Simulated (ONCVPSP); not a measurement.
How hard is this Fe (Z = 26) ONCV potential?

| Item | Value |
| --- | --- |
| Element | iron (Fe) |
| Generator | ONCVPSP 4.0.1 |
| Type | optimised norm-conserving Vanderbilt (ONCV) |
| Functional | BLYP |
| Relativity | scalar-relativistic |
| Frozen core | [Ne] 3s2 |
| Valence charge | 14 |
| Reference configuration | 3p6 3d7 4s1 |
| Partial waves | 4s: rc 1.95 bohr, ncon 5, nbas 10, qcut 2.9 1/bohr, 2 projectors, debl 3.9 Ha; 3p: rc 1.05 bohr, ncon 4, nbas 8, qcut 12.5 1/bohr, 1 projector; 3d: rc 1.60 bohr, ncon 3, nbas 8, qcut 8.4 1/bohr, 1 projector |
| Local potential | polynomial inside 0.95 bohr (lpopt 3, dvloc0 0 Ha) |
| Core correction | none |

Question: For each optimised wave give the share of its norm inside rc, the residual kinetic energy above qcut (Ha) and the cutoffs (Ha) for errors of 10, 1, 0.1 and 0.01 mHa per electron.

Answer:

```
         wave  norm inside rc  residual KE  10 mHa  1 mHa  0.1 mHa  0.01 mHa
           4s           0.147      8.4e-04     2.2    4.2     49.4      77.9
s projector 2           0.130      2.9e-01    23.6   91.1    102.9     112.3
           3p           0.744      8.1e-07    25.1   31.4     54.9      67.3
           3d           0.750      7.8e-05    26.0   30.5     35.1     134.2
```

The occupied waves need 31 Ha and 55 Ha for 1 and 0.1 mHa. The cutoffs count occupied waves only; projector 2 of the s channel, the hardest unoccupied one, needs 91 Ha at the loose tolerance. Note: no bound ghost flagged; GHOST(+) flagged for s at 14.6 eV. 3 of 4 tests not solved or not reliable.

Timing: the ONCVPSP run behind this took 3.4 s on one thread (processor not recorded).
